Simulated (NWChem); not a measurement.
```json
[
 {"": "A", "SMILES": "O=CO[Si@@H](O)F", "formula": "CH3FO3Si", "geometry optimised at": "B3LYP/6-31G* (spherical d)"},
 {"": "B", "SMILES": "[Si](F)(C=O)(O)O", "formula": "CH3FO3Si", "geometry optimised at": "B3LYP/6-31G* (spherical d)"},
 {"": "C", "SMILES": "OC(=O)[Si@H](O)F", "formula": "CH3FO3Si", "geometry optimised at": "B3LYP/6-31G* (spherical d)"},
 {"": "D", "SMILES": "O=C[SiH2]CF", "formula": "C2H5FOSi", "geometry optimised at": "B3LYP/6-31G* (spherical d)"}
]
```

### Question
Rank by solvation free energy in water, lowest first, as NWChem gives it at B3LYP/6-31G* with SMD on gas-phase geometries. Flexible species stand in one conformer each, which need not be the lowest.

### Answer
B (-8.1 kcal/mol), C (-6.9 kcal/mol), A (-3.1 kcal/mol), D (-1.3 kcal/mol)
